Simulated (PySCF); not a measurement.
Atom-mapped SMILES (the numbers label the heavy atoms): `[CH3:1][C:2]#[C:3][SiH2:4][C:5]([F:6])([Cl:7])[Cl:8]`; H(Xn) means a hydrogen on atom n.

[PySCF 2.14: shielding tensors at PBE0/pcSseg-1 (GIAO); GFN2-xTB structure; non-relativistic Hamiltonian; single conformer; averaged over atoms made equivalent by symmetry, fast rotation or ring inversion; isolated molecule]

References, each an isolated molecule treated in the same way: 13C, 1H, 29Si against TMS; CFCl3 for 19F; HCl for 35Cl.

| atoms | nucleus | count | δ (ppm) |
| --- | --- | --- | --- |
| C3 | 13C | 1 | 77.5 |
| Si4 | 29Si | 1 | -54.1 |
| H(Si4) | 1H | 2 | ? |
| F6 | 19F | 1 | ? |
| C1 | 13C | 1 | 6.0 |
| C5 | 13C | 1 | 138.0 |
| Cl7/Cl8 | 35Cl | 2 | ? |
| C2 | 13C | 1 | 118.2 |
| H(C1) | 1H | 3 | 2.19 |

**Question.** Complete the table.

**Answer.** 
- H(Si4): 4.60 ppm, hydrogen on a silicon bonded to 2 C
- F6: -81.4 ppm, fluorine on an sp3 carbon
- Cl7/Cl8: 402 ppm, chlorine bonded to C

Carbons that carry Cl, above all several Cl atoms, come out too deshielded, partly because spin–orbit coupling is missing. Shifts are as computed. Against solution values, carbons near 30 ppm lie about +3 ppm off and those near 130 ppm about +5 ppm; carbons on Cl a further +6 ppm. Of 1309 compounds with measured shifts, 239 miss one by over three times the rms of a fit or turn the order of signals round; such compounds aren't used in these exercises. Unscaled 19F shifts against computed CFCl3 carry errors that often reach 10 to 50 ppm.

Time and hardware: the PBE0/pcSseg-1 NMR shielding run behind this (13 atoms in its input) took 51 s of wall time on one thread of Arm Neoverse N1, with a peak memory of 0.81 GiB. The host was shared with other jobs.
